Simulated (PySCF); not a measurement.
B(Cl)(H)(iPr) (C₃H₈BCl), SMILES CC(C)BCl. Atoms are numbered in the order given.

```xyz
13

B     -0.5104     0.7417     0.2550
Cl     0.6622     1.6837    -0.6536
H     -1.2721     1.3701     0.9508
C     -0.5979    -0.8199     0.1325
C     -0.8978    -1.4726     1.4933
C      0.5609    -1.5052    -0.5968
H     -1.5167    -0.9315    -0.4873
H     -1.1104    -2.5481     1.3786
H     -0.0341    -1.3805     2.1732
H     -1.7635    -1.0063     1.9894
H      0.7321    -1.0669    -1.5914
H      0.3687    -2.5831    -0.7243
H      1.4993    -1.3990    -0.0273
```

The structure is a stationary point at ωB97X-D3(BJ)/def2-SVP. Other conformers were not sampled.

All values below come from PBE/def2-TZVP in PySCF.

ESP charges are fitted to the potential on shells at 1.4 to 2.0 van der Waals radii. Atomic charges (e):

| atom | Löwdin | meta-Löwdin | Mulliken | ESP fit | IAO |
|---|---|---|---|---|---|
| B1 | -0.74 | 0.06 | 0.07 | 0.01 | 0.09 |
| Cl2 | 0.59 | -0.05 | -0.13 | -0.10 | -0.04 |
| H3 | 0.06 | 0.02 | 0.02 | -0.05 | 0.02 |
| C4 | -0.29 | -0.16 | -0.07 | 0.55 | -0.24 |
| C5 | -0.28 | -0.33 | -0.35 | -0.61 | -0.41 |
| C6 | -0.29 | -0.34 | -0.34 | -0.61 | -0.42 |
| H7 | 0.20 | 0.14 | 0.09 | -0.02 | 0.17 |
| H8 | 0.12 | 0.11 | 0.12 | 0.13 | 0.14 |
| H9 | 0.13 | 0.11 | 0.12 | 0.16 | 0.14 |
| H10 | 0.13 | 0.12 | 0.13 | 0.13 | 0.15 |
| H11 | 0.13 | 0.12 | 0.13 | 0.12 | 0.15 |
| H12 | 0.12 | 0.11 | 0.11 | 0.14 | 0.14 |
| H13 | 0.13 | 0.11 | 0.11 | 0.15 | 0.14 |

Computed Mayer and Wiberg (Löwdin basis) orders of the bonds:
```
bond    Mayer  Wiberg
------  -----  ------
B1–Cl2   1.33    2.20
B1–H3    0.98    0.89
B1–C4    1.03    1.25
C4–C5    0.97    1.19
C4–C6    0.99    1.21
C4–H7    0.87    0.72
C5–H8    0.96    0.90
C5–H9    0.97    0.90
C5–H10   0.96    0.89
C6–H11   0.96    0.90
C6–H12   0.96    0.90
C6–H13   0.97    0.90
```
